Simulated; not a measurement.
Md3+, configuration [Rn] 5f12.

All-electron calculation, scalar-relativistic Kohn-Sham, SCAN, spin-polarised, spherical densities, finite nucleus; open shells are filled with parallel spins first (spin-orbit coupling, left out, can overturn this in heavy ions); meta-GGA in the generalised Kohn-Sham scheme; Fermi nuclear charge, rms radius 5.89 fm (estimated from 0.836 A^(1/3) + 0.57 fm). Program: a radial shooting solver on a logarithmic mesh with Libxc functionals.

Energy parts (hartree):
total: -35611.9464
kinetic: 43759.3604
electron-nucleus: -91780.8300
Hartree: 12970.8541
exchange-correlation: -561.3308

Orbitals (lengths in bohr, moments of r in powers of bohr):
orbital  occ.  eigenvalue (hartree)       <r^4>
1s down     1             -5379.713   1.171e-07
1s up       1             -5379.713   1.171e-07
2s up       1             -1046.248  0.00001523
2s down     1             -1046.247  0.00001523
2p up       3             -837.0198  0.00001547
2p down     3             -837.0190  0.00001547
3s up       1             -273.2495   0.0005352
3s down     1             -273.2399   0.0005352
3p up       3             -216.2115   0.0006937
3p down     3             -216.2001   0.0006937
3d up       5             -173.5854   0.0005456
3d down     5             -173.5749   0.0005455
4s up       1             -74.37270     0.01032
4s down     1             -74.36472     0.01032
4p up       3             -55.77028     0.01511
4p down     3             -55.76355     0.01511
4d up       5             -39.44891     0.01859
4d down     5             -39.44057     0.01858
4f up       7             -23.10178     0.01872
4f down     7             -23.08811     0.01869
5s up       1             -18.04888      0.1670
5s down     1             -18.00386      0.1665
5p up       3             -12.09215      0.2824
5p down     3             -12.03498      0.2822
5d up       5              -6.46000      0.5354
5d down     5              -6.40004      0.5380
6s up       1              -3.36840       4.001
6s down     1              -3.34322       4.018
6p up       3              -2.00052       10.17
6p down     3              -1.97774       10.32
5f up       7              -1.34275       3.240
5f down     5              -1.29428       3.414

The highest occupied level is 5f down at -35.219 eV. Summed over all electrons, <r^2> = 47.63 bohr^2, which gives a Langevin (diamagnetic) susceptibility term of -37.7 x 10^-6 cm^3/mol. The density falls to 0.001 e/bohr^3 at r = 3.26 bohr. For comparison, the ionisation energy in NIST's Atomic Spectra Database is 40.0 eV (semi-empirical). In exact Kohn-Sham theory the highest level is minus the ionisation energy, but local and semilocal functionals leave it too shallow, through self-interaction and a potential that decays too fast; potentials with the right tail come closer. The electron density at the nucleus is 1.495e+07 e/bohr^3 (large components only).

Empty levels of this run are not shown, since the potential may be unsettled where no density lies.

Cost: the calculation behind this took 0.35 s of wall time on one thread (processor not recorded).
